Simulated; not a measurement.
Species: Se+. Configuration: [Ar] 3d8 4s2 4p3 5p2 (not the ground configuration). All-electron calculation, scalar-relativistic Kohn-Sham, PBE, spin-polarised, spherical densities, finite nucleus; open shells are filled with parallel spins first; Fermi nuclear charge, rms radius 4.14 fm. Program: a radial shooting solver on a logarithmic mesh with Libxc functionals.

Unscreened Slater integrals over Kohn-Sham orbitals (cm^-1). They are taken over the spin-up orbitals. Empty in this configuration: 4d.

| integral | value |
|---|---|
| F0(5p,5p) | 43143 |
| F2(5p,5p) | 23855 |
| F0(5p,4p) | 54146 |
| F2(5p,4p) | 13395 |
| G0(5p,4p) | 2849.3 |
| G2(5p,4p) | 3732.4 |
| F0(5p,4s) | 54838 |
| G1(5p,4s) | 4303.1 |
| F0(5p,3d) | 58190 |
| F2(5p,3d) | 4831.1 |
| G1(5p,3d) | 1380.4 |
| G3(5p,3d) | 1350.5 |
| F0(5p,4d) | 51368 |
| F2(5p,4d) | 18791 |
| G1(5p,4d) | 10310 |
| G3(5p,4d) | 8228.0 |
| F0(4p,4p) | 114220 |
| F2(4p,4p) | 60694 |
| F0(4p,4s) | 120770 |
| G1(4p,4s) | 81804 |
| F0(4p,3d) | 147240 |
| F2(4p,3d) | 33272 |
| G1(4p,3d) | 11185 |
| G3(4p,3d) | 10508 |
| F0(4p,4d) | 91239 |
| F2(4p,4d) | 43195 |
| G1(4p,4d) | 51731 |
| G3(4p,4d) | 31554 |
| F0(4s,4s) | 128820 |
| F0(4s,3d) | 163180 |
| G2(4s,3d) | 14402 |
| F0(4s,4d) | 94312 |
| G2(4s,4d) | 34922 |
| F0(3d,3d) | 342440 |
| F2(3d,3d) | 165490 |
| F4(3d,3d) | 104450 |
| F0(3d,4d) | 106380 |
| F2(3d,4d) | 16948 |
| F4(3d,4d) | 7089.9 |
| G0(3d,4d) | 5869.3 |
| G2(3d,4d) | 6244.8 |
| G4(3d,4d) | 4605.0 |
| F0(4d,4d) | 78294 |
| F2(4d,4d) | 39480 |
| F4(4d,4d) | 25756 |

Derived for the open shells (J is the average intra-shell exchange parameter used in DFT+U). 3d: Racah B = F2/49 - 5 F4/441 = 2193 cm^-1, C = 35 F4/441 = 8290 cm^-1, C/B = 3.78, F4/F2 = 0.631, J = (F2 + F4)/14 = 19280 cm^-1. 4p: J = F2/5 = 12140 cm^-1. 5p: J = F2/5 = 4771 cm^-1; in LS coupling 1D lies 6 F2/25 = 5725 cm^-1 above 3P.

Cost: the run behind this took 0.29 s on one thread (processor not recorded).
